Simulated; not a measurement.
Relaxation of CH₆BFO (10 atoms, charge 0, multiplicity 1), to a largest force component of 0.03 eV/Å in at most 50 steps.

Method: RKS PBE/def2-SVP.

```xyz
10
Properties=species:S:1:pos:R:3
B 0.005 -0.203 0.092
O 0.076 -0.392 1.473
H -0.814 -0.539 1.842
C 1.352 -0.082 -0.703
H 1.603 -1.091 -1.103
H 1.273 0.590 -1.579
H 2.207 0.234 -0.070
H -1.093 -0.262 -0.441
F -0.125 2.262 0.617
H 0.206 1.806 1.359
```

Where does it end, and by what steps?

The run converged. The force dipped under the threshold on the way, but the program's further checks kept it going. After 23 steps the energy has fallen by 0.161 eV; F9 moved furthest, 1.52 Å.

```json
{"step": "0", "energy less start (eV)": "0.0000", "largest force component (eV/Å)": "0.453", "accepted": "yes"}
{"step": "1", "energy less start (eV)": "-0.0238", "largest force component (eV/Å)": "1.023", "accepted": "yes"}
{"step": "2", "energy less start (eV)": "-0.0319", "largest force component (eV/Å)": "0.901", "accepted": "yes"}
{"step": "3", "energy less start (eV)": "-0.0165", "largest force component (eV/Å)": "1.057", "accepted": "no"}
{"step": "4", "energy less start (eV)": "-0.0717", "largest force component (eV/Å)": "0.246", "accepted": "yes"}
{"step": "5", "energy less start (eV)": "-0.0749", "largest force component (eV/Å)": "0.109", "accepted": "yes"}
{"step": "6", "energy less start (eV)": "-0.0760", "largest force component (eV/Å)": "0.052", "accepted": "yes"}
{"step": "7", "energy less start (eV)": "-0.0767", "largest force component (eV/Å)": "0.025", "accepted": "yes"}
{"step": "8", "energy less start (eV)": "-0.0773", "largest force component (eV/Å)": "0.022", "accepted": "yes"}
{"step": "9", "energy less start (eV)": "-0.0778", "largest force component (eV/Å)": "0.068", "accepted": "yes"}
{"step": "10", "energy less start (eV)": "-0.0782", "largest force component (eV/Å)": "0.112", "accepted": "yes"}
{"step": "11", "energy less start (eV)": "-0.0788", "largest force component (eV/Å)": "0.113", "accepted": "yes"}
{"step": "12", "energy less start (eV)": "-0.0780", "largest force component (eV/Å)": "0.525", "accepted": "no"}
{"step": "13", "energy less start (eV)": "-0.0812", "largest force component (eV/Å)": "0.101", "accepted": "yes"}
{"step": "14", "energy less start (eV)": "-0.0843", "largest force component (eV/Å)": "0.233", "accepted": "yes"}
{"step": "15", "energy less start (eV)": "-0.0880", "largest force component (eV/Å)": "0.575", "accepted": "yes"}
{"step": "16", "energy less start (eV)": "-0.0949", "largest force component (eV/Å)": "0.676", "accepted": "yes"}
{"step": "17", "energy less start (eV)": "-0.1011", "largest force component (eV/Å)": "0.898", "accepted": "yes"}
{"step": "18", "energy less start (eV)": "-0.1422", "largest force component (eV/Å)": "0.282", "accepted": "yes"}
{"step": "19", "energy less start (eV)": "-0.1553", "largest force component (eV/Å)": "0.166", "accepted": "yes"}
{"step": "20", "energy less start (eV)": "-0.1598", "largest force component (eV/Å)": "0.098", "accepted": "yes"}
{"step": "21", "energy less start (eV)": "-0.1583", "largest force component (eV/Å)": "0.172", "accepted": "no"}
{"step": "22", "energy less start (eV)": "-0.1606", "largest force component (eV/Å)": "0.047", "accepted": "yes"}
{"step": "23", "energy less start (eV)": "-0.1608", "largest force component (eV/Å)": "0.010", "accepted": "yes"}
```

```xyz
10
Properties=species:S:1:pos:R:3
B -0.069 -0.494 -0.017
O -0.465 0.203 1.107
H -1.250 -0.168 1.549
C 1.180 0.014 -0.803
H 1.951 -0.786 -0.853
H 0.907 0.223 -1.861
H 1.617 0.924 -0.346
H -0.725 -1.477 -0.330
F 1.086 2.297 1.537
H 0.457 1.586 1.504
```

Whether the end is a true minimum wasn't checked by a vibrational analysis.

The run took 37 s on 2 threads of Intel(R) Xeon(R) Platinum 8259CL CPU @ 2.50GHz (Skylake/Cascade Lake) (shared host), peak memory 0.16 GiB.
